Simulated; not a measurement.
Cm76+, configuration [Ar] 3d2. Method: Dirac Kohn-Sham, PBE, spin-unpolarised, spherical densities, finite nucleus; open shells fill j = l - 1/2 first; Fermi nuclear charge, rms radius 5.8153 fm; computed with a radial shooting solver on a logarithmic mesh with Libxc functionals.

Normalised radial functions P(r) = r R(r) (large component), r in bohr:

r	2p1/2	3d3/2	3d5/2
0.000803	0.2020	0.0003	0.0000
0.0009966	0.2442	0.0004	0.0001
0.001237	0.2961	0.0006	0.0001
0.001523	0.3578	0.0010	0.0003
0.00189	0.4376	0.0016	0.0005
0.002346	0.5376	0.0026	0.0009
0.002911	0.6637	0.0042	0.0017
0.003613	0.8226	0.0068	0.0031
0.004485	1.0225	0.0112	0.0056
0.005566	1.2720	0.0184	0.0102
0.006908	1.5796	0.0305	0.0183
0.008573	1.9512	0.0506	0.0327
0.01056	2.3695	0.0820	0.0565
0.0131	2.8563	0.1345	0.0981
0.01626	3.3688	0.2183	0.1674
0.02018	3.8566	0.3487	0.2792
0.02504	4.2440	0.5447	0.4531
0.03108	4.4371	0.8263	0.7108
0.03858	4.3455	1.2069	1.0698
0.04788	3.9186	1.6800	1.5302
0.05942	3.1864	2.2018	2.0563
0.07316	2.3122	2.6620	2.5436
0.0908	1.4176	2.9613	2.8955
0.1127	0.7139	2.9395	2.9408
0.1399	0.2816	2.5329	2.5943
0.1736	0.0821	1.8318	1.9232
0.2154	0.0164	1.0666	1.1503
0.2674	0.0021	0.4748	0.5276
0.3318	0.0001	0.1512	0.1738
0.4118	0.0000	0.0317	0.0379

2p1/2: eigenvalue -29965 eV, 0 radial nodes, <r> = 0.0423 bohr, 90 % of the charge inside 0.0719 bohr. 3d3/2: eigenvalue -9932.2 eV, 0 radial nodes, <r> = 0.118 bohr, 90 % of the charge inside 0.181 bohr. 3d5/2 (empty): eigenvalue -9668.1 eV, 0 radial nodes, <r> = 0.123 bohr, 90 % of the charge inside 0.187 bohr.

Time and hardware: the run behind this took 0.06 s on one thread (processor not recorded).
